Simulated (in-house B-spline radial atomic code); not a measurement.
Ionisation energies along the 7-electron series, configuration [He] 2s2 2p3, as differences of self-consistent energies. NIST's values go from ground level to ground level; the uncertainty of those that are theory runs from under 0.1 % in few-electron ions to several per cent in heavy many-electron ones. Computed with an all-electron radial atomic-structure program (B-spline basis): non-relativistic Hartree-Fock, average of the configuration, point nuclei.

This level leaves out relativity, spin-orbit splitting included, which matters for heavy ions.

```
   ion  configuration after  ionisation energy (eV)  IE/(q+1)² (eV)  -ε less Coulomb ΔSCF (eV)  tabulated value (eV)    tabulated kind  computed minus tabulated (eV)
 Np86+         [He] 2s2 2p2                 26656.9          3.5218                     1.6197                 27210  tabulated theory                           -553
 Pu87+         [He] 2s2 2p2                 27262.7          3.5205                     1.6198                 27840  tabulated theory                           -577
 Am88+         [He] 2s2 2p2                 27875.3          3.5192                     1.6198                 28500  tabulated theory                           -625
 Cm89+         [He] 2s2 2p2                 28494.6          3.5179                     1.6198                 29100  tabulated theory                           -605
 Bk90+         [He] 2s2 2p2                 29120.8          3.5166                     1.6199                 29800  tabulated theory                           -679
 Cf91+         [He] 2s2 2p2                 29753.8          3.5153                     1.6199                 30500  tabulated theory                           -746
 Es92+         [He] 2s2 2p2                 30393.6          3.5141                     1.6199                 31100  tabulated theory                           -706
 Fm93+         [He] 2s2 2p2                 31040.2          3.5129                       1.62                 31800  tabulated theory                           -760
 Md94+         [He] 2s2 2p2                 31693.7          3.5118                       1.62                 32500  tabulated theory                           -806
 No95+         [He] 2s2 2p2                       ?               ?                          ?                     ?  tabulated theory                              ?
 Lr96+         [He] 2s2 2p2                 33020.9          3.5095                       1.62                 33900  tabulated theory                           -879
 Rf97+         [He] 2s2 2p2                       ?               ?                          ?                     ?  tabulated theory                              ?
 Db98+         [He] 2s2 2p2                 34375.3          3.5073                     1.6201                 35300  tabulated theory                           -925
 Sg99+         [He] 2s2 2p2                 35062.7          3.5063                     1.6201                 36100  tabulated theory                          -1037
Bh100+         [He] 2s2 2p2                 35757.0          3.5052                     1.6201                 36800  tabulated theory                          -1043
Hs101+         [He] 2s2 2p2                       ?               ?                          ?                     ?  tabulated theory                              ?
Mt102+         [He] 2s2 2p2                 37165.8          3.5032                     1.6202                 38300  tabulated theory                          -1134
Ds103+         [He] 2s2 2p2                 37880.4          3.5023                     1.6202                 39100  tabulated theory                          -1220
```

Q: Fill in the row of No95+.

A: ionisation energy (eV): 32353.9; IE/(q+1)² (eV): 3.5106; -ε less Coulomb ΔSCF (eV): 1.62; tabulated value (eV): 33200; computed minus tabulated (eV): -846.

Q: Fill in the row of Rf97+.

A: ionisation energy (eV): 33694.7; IE/(q+1)² (eV): 3.5084; -ε less Coulomb ΔSCF (eV): 1.6201; tabulated value (eV): 34600; computed minus tabulated (eV): -905.

Q: Fill in the row of Hs101+.

A: ionisation energy (eV): 36458.0; IE/(q+1)² (eV): 3.5042; -ε less Coulomb ΔSCF (eV): 1.6202; tabulated value (eV): 37500; computed minus tabulated (eV): -1042.

Cost: 36 timed runs behind this took 0.02 to 0.08 s of wall time each (median 0.03 s), on one thread (processor not recorded).
